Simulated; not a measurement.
Exchange energies: the exact (Fock) value of the Kohn-Sham orbitals and density-functional approximations, in hartree. Species: Rb4+ [Ar] 3d10 4s2 4p3; Dy48+ [Ar]; Se23+ [Ne] 3s1; Sr+ [Kr] 5s1; Ra2+ [Rn]. Method: non-relativistic Kohn-Sham, exchange-only PBE, spin-polarised, spherical densities, point nucleus; computed with a radial shooting solver on a logarithmic mesh with Libxc functionals. Every spin shell is full or empty, so the densities are truly spherical. Functionals are evaluated on that one density, not self-consistently.

exact: Rb4+ -96.4628; Dy48+ -142.589; Se23+ -55.6558; Sr+ -101.742; Ra2+ -401.055
LDA: Rb4+ -91.144; Dy48+ -133.46; Se23+ -51.224; Sr+ -96.215; Ra2+ -386.25
PBE: Rb4+ -96.070; Dy48+ -142.07; Se23+ -55.221; Sr+ -101.31; Ra2+ -399.52
PW91: Rb4+ -96.485; Dy48+ -142.69; Se23+ -55.454; Sr+ -101.75; Ra2+ -401.05
PW86: Rb4+ -96.487; Dy48+ -143.00; Se23+ -55.736; Sr+ -101.74; Ra2+ -399.19
WC: Rb4+ -95.534; Dy48+ -141.05; Se23+ -54.682; Sr+ -100.77; Ra2+ -398.48
AM05: Rb4+ -91.587; Dy48+ -134.50; Se23+ -51.805; Sr+ -96.645; Ra2+ -386.97
SOGGA: Rb4+ -94.028; Dy48+ -138.57; Se23+ -53.621; Sr+ -99.192; Ra2+ -393.90
G96: Rb4+ -96.795; Dy48+ -143.27; Se23+ -55.668; Sr+ -102.07; Ra2+ -402.76
EV93: Rb4+ -96.478; Dy48+ -143.40; Se23+ -56.160; Sr+ -101.66; Ra2+ -398.70
SCAN: Rb4+ -96.701; Dy48+ -143.00; Se23+ -55.772; Sr+ -101.98; Ra2+ -401.08
Tao-Mo: Rb4+ -95.812; Dy48+ -142.01; Se23+ -55.387; Sr+ -101.03; Ra2+ -397.55
TASK: Rb4+ -94.149; Dy48+ -138.81; Se23+ -54.158; Sr+ -99.286; Ra2+ -393.90

Timing: 5 timed runs behind this needed 0.14 to 0.42 s of wall time each (median 0.24 s), on one thread (processor not recorded).
